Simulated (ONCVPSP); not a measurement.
**Logarithmic derivatives: Cf, ONCV**

ONCVPSP 4.0.1 input, shortened (lines: element, Z, core and valence counts, functional; n l f; lmax; l rc ep ncon nbas qcut; lloc lpopt rc5 dvloc0; l nproj debl; icmod fcfact rcfact), PBE, fully relativistic:

```
  Cf 98.00   13    5        4      upf
    1    0    2.00
    2    0    2.00
    2    1    6.00
    3    0    2.00
    3    1    6.00
    3    2   10.00
    4    0    2.00
    4    1    6.00
    4    2   10.00
    4    3   14.00
    5    0    2.00
    5    1    6.00
    5    2   10.00
    5    3   10.00
    6    0    2.00
    6    1    6.00
    7    0    1.50
    7    1    0.50
    3
    0    1.95    0.00    4    8    5.40
    1    2.45    0.00    3    8    5.40
    2    2.50    0.38    5    9    3.80
    3    1.25    0.00    3    7   15.20
    4    5    0.85    0.00
    0    2    1.80
    1    2    1.90
    2    2    2.90
    3    3    0.70
    3    2.50    1.50
```

Open shells are filled in proportion to 2j + 1.

In the d channel the program set the typed energies aside and used 0.050, 2.950 Ha (j = l + 1/2; the other j can differ).

The phase is arctan(r·R′/R) of the radial function R(r), unwrapped; energies in Ha, scanned from -4 to 5 Ha. A pole is an energy at which the radial function vanishes at the test radius. The pseudo phase is shifted by a multiple of π to meet the all-electron one at the reference energy, and phase errors are pseudo minus all-electron; the curves can meet again beyond the range given. Levels narrower than the energy grid can be missing from the lists of poles. Where the grid stepped over a known ghost or core level, its pole and its step of π were put in at the level’s energy.

| channel | radius (bohr) | reference energy (Ha) | poles, all-electron | poles, pseudo | unbroken range about the reference energy with phases within 0.05 rad | phase error 1 Ha above the reference energy (rad) |
| --- | --- | --- | --- | --- | --- | --- |
| s | 1.98 | -0.17 | -1.65 | -1.65, 3.95 | below 3.6 | -0.003 |
| p3/2 | 2.48 | -0.04 | -0.47, 3.95 | -0.47, 3.60 | below 4.0 | -0.004 |
| p1/2 | 2.48 | -0.06 | -1.13, 3.08 | -1.13, 2.96 | below 4.0 | -0.004 |
| d5/2 | 2.54 | 0.05 | 0.91 | -1.70, 0.91 | above -1.7 | -0.000 |
| d3/2 | 2.54 | 0.05 | 0.79 | -1.06, 0.79 | above -1.0 | -0.000 |
| f7/2 | 1.27 | -0.15 | 1.90 | 1.90 | the whole range | -0.000 |
| f5/2 | 1.27 | -0.21 | 1.74 | 1.74 | the whole range | +0.000 |

Note: ghosts flagged at negative energy: s at -588.9 eV, p3/2 at -304.5 eV, d5/2 at -46.2 eV, p1/2 at -223.0 eV, d3/2 at -28.9 eV; GHOST(+) flagged for s at 113.6 eV. A true bound ghost makes a file unfit for plane-wave use.

Phases in the d5/2 channel:

```
E (Ha)  all-electron  pseudo
 -3.98         1.405   4.545
 -3.50         1.390   4.532
 -3.02         1.372   4.513
 -2.54         1.348   4.489
 -2.06         1.313   4.454
 -1.58         1.257   1.259
 -1.10         1.148   1.148
 -0.62         0.834   0.834
 -0.14        -0.534  -0.534
  0.34        -1.338  -1.338
  0.82        -1.546  -1.546
  1.30        -1.669  -1.669
  1.78        -1.812  -1.813
  2.26        -2.174  -2.175
  2.74        -3.714  -3.714
  3.22        -4.379  -4.379
  3.70        -4.542  -4.542
  4.18        -4.617  -4.618
  4.66        -4.665  -4.667
```

Cost: the ONCVPSP run behind this needed 12 s of wall time on one thread (processor not recorded).
